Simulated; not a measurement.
Pu36+, 58 electrons, occupied as [Kr] 4d10 4f12 (the NIST ground configuration). Calculated with a radial shooting solver on a logarithmic mesh with Libxc functionals: scalar-relativistic Kohn-Sham, LB94 model potential, spin-polarised, spherical densities, finite nucleus; open shells are filled with parallel spins first (spin-orbit coupling, left out, can overturn this in heavy ions); Fermi nuclear charge, rms radius 5.8948 fm.

Radial electron density D(r) = 4 pi r^2 rho(r):

| r (bohr) | D(r) (e/bohr) | spin D(r) |
|---|---|---|
| 0.001585 | 43.29 | -0.0000663 |
| 0.002015 | 56.57 | -0.0000849 |
| 0.002562 | 72.25 | -0.000106 |
| 0.003283 | 90.28 | -0.000128 |
| 0.004173 | 108.0 | -0.000147 |
| 0.005305 | 123.5 | -0.000161 |
| 0.006744 | 133.9 | -0.000170 |
| 0.008642 | 136.6 | -0.000181 |
| 0.01099 | 131.3 | -0.000215 |
| 0.01397 | 122.7 | -0.000308 |
| 0.01775 | 119.9 | -0.000485 |
| 0.02257 | 131.8 | -0.000672 |
| 0.02892 | 158.7 | -0.000382 |
| 0.03677 | 181.9 | 0.00219 |
| 0.04674 | 180.9 | 0.0135 |
| 0.05942 | 157.8 | 0.0560 |
| 0.07614 | 146.3 | 0.206 |
| 0.0968 | 165.6 | 0.629 |
| 0.1231 | 175.0 | 1.62 |
| 0.1564 | 139.7 | 3.40 |
| 0.1989 | 105.9 | 5.61 |
| 0.2548 | 114.2 | 7.03 |
| 0.324 | 111.8 | 6.26 |
| 0.4118 | 67.30 | 3.80 |
| 0.5236 | 22.32 | 1.44 |
| 0.6709 | 3.482 | 0.278 |
| 0.8529 | 0.2530 | 0.0253 |
| 1.084 | 0.006796 | 0.000819 |

D(r) has 4 maxima, at r = 0.00824, 0.0411, 0.115, 0.285 bohr, and minima at 0.0168, 0.0732, 0.210 bohr, inside which lie 1.84, 10.87, 30.64 electrons.

The calculation behind this took 0.45 s of wall time on one thread (processor not recorded).
